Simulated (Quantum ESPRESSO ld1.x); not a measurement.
Results of a calculation; reference values are marked as such.
Fm LXXXV, 16 electrons, occupied as [Ne] 3s2 3p4.

Level of theory: Dirac Kohn-Sham, PBEsol, spin-unpolarised, spherical densities, point nucleus; open shells are shared between the two j in proportion to 2j + 1 (ld1.x of Quantum ESPRESSO 7.5).

Energy parts (eV):
| part | energy |
|---|---|
| total | -686488 |
| kinetic | 951788 |
| electron-nucleus | -1684787 |
| Hartree | 53392 |
| exchange-correlation | -6880 |

Orbitals (lengths in bohr, moments of r in powers of bohr; r(90%) holds 90 % of the orbital's charge):
orbital     occ.  eigenvalue (eV)  r(90%)       <r^4>      <r>  <1/r>
1s1/2          2          -150780  0.0224   1.228e-07  0.01196  145.0
2s1/2          2         -35449.9  0.0780  0.00001529  0.04895  37.70
2p1/2          2         -34615.3  0.0670   8.475e-06  0.03913  37.42
2p3/2          4         -28651.3  0.0815  0.00001835  0.05023  25.38
3s1/2          2         -14075.5   0.180   0.0004386   0.1218  14.48
3p1/2    1.33333         -13770.1   0.171   0.0003545   0.1131  14.33
3p3/2    2.66667         -12148.6   0.194   0.0005872   0.1299  11.00
3d3/2          0         -11796.7   0.169   0.0003303   0.1101  10.84
3d5/2          0         -11461.8   0.175   0.0003797   0.1150  10.24
4s1/2          0         -7403.19   0.328    0.005083   0.2312  7.367

The highest occupied level is 3p3/2 at -12148.6 eV. Summed over all electrons, <r^2> = 0.1290 bohr^2, which gives a Langevin (diamagnetic) susceptibility term of -0.102 x 10^-6 cm^3/mol.

Time and hardware: the run behind this needed 0.59 s of wall time on one thread (processor not recorded).
